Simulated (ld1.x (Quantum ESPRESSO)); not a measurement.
**BLYP ultrasoft dataset for magnesium, scalar-relativistic all-electron reference.**

| Property | Result |
| --- | --- |
| Element | Mg (Z = 12) |
| Generator | ld1.x (Quantum ESPRESSO) 7.5 |
| Type | ultrasoft |
| Functional | BLYP |
| Relativity | scalar-relativistic |
| Frozen core | [Ne] |
| Valence charge | 2 |
| Reference configuration | 3s2 3p0 |
| Partial waves | 3s (bound): rcut 1.75, rcutus 1.90 bohr; 3s channel at 0.05 Ry: rcut 1.75, rcutus 1.90 bohr; 3p (bound, empty): rcut 3.30, rcutus 3.95 bohr; 3p channel at 2.15 Ry: rcut 3.30, rcutus 3.95 bohr; 3d channel at -0.1 Ry: rcut 3.35, rcutus 3.85 bohr |
| Local potential | all-electron potential smoothed inside 3.20 bohr (lloc = -1) |
| Core correction | none |
| Augmentation charge | built from norm-conserving waves at rcut, not smoothed further |

All-electron outer shells of the reference configuration (BLYP, scalar-relativistic, ld1.x):

```
shell  level (eV)  outermost node (bohr)  outermost maximum (bohr)
   2s      -79.58                   0.18                      0.54
   2p      -46.53                      –                      0.48
   3s       -4.57                   0.90                      2.50
   3p       -1.20                   0.96                      3.54
```

(1) Does the generator finish with these settings?

Results:

(1) No. ld1.x (Quantum ESPRESSO) 7.5 stopped with "run_pseudo: Errors in PS-KS equation": the pseudo-atom solver did not find the valence states with the expected number of nodes, which is the usual sign of a ghost state. Before that it printed "Warning: n=1, l=0 expected 0 nodes, found 1".

Time and hardware: the calculation behind this lasted 0.35 s of wall time on one thread (processor not recorded).
